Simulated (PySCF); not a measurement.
oxalic acid anion (C₂H₂O₄), SMILES OC(=O)C(=O)O (connectivity only; charge and spin as stated), charge -1, multiplicity 2. Atoms are numbered in the order given.

```xyz
8

O     -0.9933    -1.5156     0.0000
C      0.1520    -0.6989     0.0000
O      1.2776    -1.2571     0.0000
C     -0.1520     0.6989     0.0000
O      0.9933     1.5156     0.0000
O     -1.2776     1.2571     0.0000
H     -0.6005    -2.4020     0.0000
H      0.6005     2.4020     0.0000
```
Charge -1, spin multiplicity 2.

Coordinates come from a TPSSh-D3(BJ)/def2-SVPD optimisation. The multiplicity is an assumed one; other spin states were not compared. The values are those of a single conformer.

Level of theory: TPSSh-D3(BJ)/def2-SVPD run with PySCF.

No scaling factor is applied to the harmonic values.

```json
[
 {"mode": "1", "ν (cm⁻¹)": "135", "IR (km/mol)": "2.1", "moving atoms (share of kinetic energy)": "O 99 %"},
 {"mode": "2", "ν (cm⁻¹)": "245", "IR (km/mol)": "4.9", "moving atoms (share of kinetic energy)": "O 88 %"},
 {"mode": "3", "ν (cm⁻¹)": "374", "IR (km/mol)": "28.8", "moving atoms (share of kinetic energy)": "C 46 %, H 45 %, O 10 %"},
 {"mode": "4", "ν (cm⁻¹)": "416", "IR (km/mol)": "0.0", "moving atoms (share of kinetic energy)": "O 91 %"},
 {"mode": "5", "ν (cm⁻¹)": "434", "IR (km/mol)": "0.0", "moving atoms (share of kinetic energy)": "H 84 %, C 11 %"},
 {"mode": "6", "ν (cm⁻¹)": "500", "IR (km/mol)": "147.7", "moving atoms (share of kinetic energy)": "H 52 %, C 27 %, O 20 %"},
 {"mode": "7", "ν (cm⁻¹)": "550", "IR (km/mol)": "0.0", "moving atoms (share of kinetic energy)": "O 86 %, C 14 %"},
 {"mode": "8", "ν (cm⁻¹)": "573", "IR (km/mol)": "44.8", "moving atoms (share of kinetic energy)": "O 66 %, H 18 %, C 15 %"},
 {"mode": "9", "ν (cm⁻¹)": "600", "IR (km/mol)": "0.0", "moving atoms (share of kinetic energy)": "C 80 %, O 13 %"},
 {"mode": "10", "ν (cm⁻¹)": "767", "IR (km/mol)": "0.0", "moving atoms (share of kinetic energy)": "O 70 %, C 16 %, H 14 %"},
 {"mode": "11", "ν (cm⁻¹)": "993", "IR (km/mol)": "682.3", "moving atoms (share of kinetic energy)": "O 47 %, C 41 %, H 11 %"},
 {"mode": "12", "ν (cm⁻¹)": "1179", "IR (km/mol)": "0.0", "moving atoms (share of kinetic energy)": "H 64 %, O 21 %, C 15 %"},
 {"mode": "13", "ν (cm⁻¹)": "1253", "IR (km/mol)": "28.6", "moving atoms (share of kinetic energy)": "H 60 %, C 25 %, O 16 %"},
 {"mode": "14", "ν (cm⁻¹)": "1322", "IR (km/mol)": "0.0", "moving atoms (share of kinetic energy)": "C 71 %, O 21 %, H 9 %"},
 {"mode": "15", "ν (cm⁻¹)": "1550", "IR (km/mol)": "774.5", "moving atoms (share of kinetic energy)": "C 58 %, O 35 %"},
 {"mode": "16", "ν (cm⁻¹)": "1762", "IR (km/mol)": "0.0", "moving atoms (share of kinetic energy)": "C 77 %, O 17 %"},
 {"mode": "17", "ν (cm⁻¹)": "3762", "IR (km/mol)": "0.0", "moving atoms (share of kinetic energy)": "H 94 %"},
 {"mode": "18", "ν (cm⁻¹)": "3762", "IR (km/mol)": "52.2", "moving atoms (share of kinetic energy)": "H 94 %"}
]
```
